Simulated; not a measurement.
Values are calculated unless marked as measured or tabulated.
The radon ion Rn61+, 25 electrons, occupied as [Ar] 3d7.

Level of theory: non-relativistic Kohn-Sham, LDA (Slater exchange, Perdew-Wang correlation), spin-unpolarised, spherical densities, point nucleus; relativity is left out, which matters for an element this heavy (a radial shooting solver on a logarithmic mesh with Libxc functionals).

Energy parts (eV):
part                       energy
total                  -501216.21
kinetic                 501144.95
electron-nucleus      -1067272.83
Hartree                  71138.61
exchange-correlation     -6226.93

Orbitals (lengths in bohr, moments of r in powers of bohr; r(max) is where P^2 peaks):
1s: occ. 2; eigenvalue (eV) -91224.79; <1/r> 85.41; r(max) 0.01168
2s: occ. 2; eigenvalue (eV) -18788.71; <1/r> 20.28; r(max) 0.06320
2p: occ. 6; eigenvalue (eV) -18298.40; <1/r> 20.31; r(max) 0.04893
3s: occ. 2; eigenvalue (eV) -7188.580; <1/r> 8.263; r(max) 0.1681
3p: occ. 6; eigenvalue (eV) -6970.913; <1/r> 8.223; r(max) 0.1573
3d: occ. 7; eigenvalue (eV) -6587.061; <1/r> 8.136; r(max) 0.1220

The highest occupied level is 3d at -6587.1 eV. The electron density at the nucleus is 4.555e+05 e/bohr^3.

Run time: the run behind this took 0.05 s on one thread (processor not recorded).
